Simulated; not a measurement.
Program: an electronic-structure code. Geometries: PBE0-D4/def2-TZVP. ΔE: electronic, gas phase. CCSD(T)/CBS is the MP2 limit (def2-TZVPP, def2-QZVPP) plus CCSD(T) − MP2 in def2-TZVPP, frozen cores. This one scheme is used for every species. DFT in def2-TZVPP. For Se outer-core shells are correlated without core-valence functions, which leaves a few kJ/mol of doubt a bond. Scalar relativity is left out up to krypton. One conformer a species, not always the lowest.

Reaction (ligand exchange at the Al–N bond): `[NH2][Al]([Cl])[Cl]` + `C[SeH]` → `C[Se][Al]([Cl])[Cl]` + NH₃

```
             level  ΔE (kcal/mol)  difference from CCSD(T)/CBS
            B97M-V           -4.2                          1.7
           PBE0-D4           -6.7                         -0.8
        r2SCANh-D4           -5.3                          0.6
        r2SCAN0-D4           -5.4                          0.5
           ωB97M-V           -4.4                          1.5
RPA@PBE/def2-TZVPP           -4.1                          1.8
       HF/def2-SVP           -2.3                          3.6
   CCSD/def2-TZVPP           -3.9                          2.0
SCS-MP2/def2-QZVPP           -4.8                          1.1
     MP2/CBS(def2)           -6.8                         -0.9
       CCSD(T)/CBS           -5.9                            0
```

Largest T1 diagnostic among the species: 0.009.

Leaving LDA and LC-ωPBE aside and taking each functional with its dispersion term where it has one, the values, not all of them listed here, spread over 4.0 kcal/mol, from PBE-D4 to CAM-B3LYP-D4. LDA lies +0.8 kcal/mol from PBE without D4. In def2-TZVPP, CCSD(T) changes the Hartree–Fock value by −2.4 kcal/mol (the triples alone add −0.8 kcal/mol) and MP2 changes it by −3.3 kcal/mol.

CCSD(T)/CBS has its own doubt, a few kJ/mol and more with outer-core shells, so smaller differences from it don't rank the levels.

Wall-clock times of runs on species here (4 to 8 atoms): CCSD(T)/def2-SVP single point (4 runs), 0.51 to 6.5 s each; PBE0-D4/def2-TZVPP single point (4 runs), 0.46 to 4.6 s each; r2SCAN0-D4/def2-TZVPP single point (4 runs), 0.86 to 7.5 s each; B97M-V/def2-TZVPP single point (4 runs), 1.2 to 11 s each; MP2/def2-QZVPP single point (3 runs), 9.5 to 23 s each; PBE0-D4/def2-TZVP vibrational analysis (4 runs), 7.5 s to 2.9 min each. They ran on 2 to 4 threads of AMD EPYC 7R13 or Arm Neoverse V1 (where recorded). Some hosts were shared, and the program was a development build.
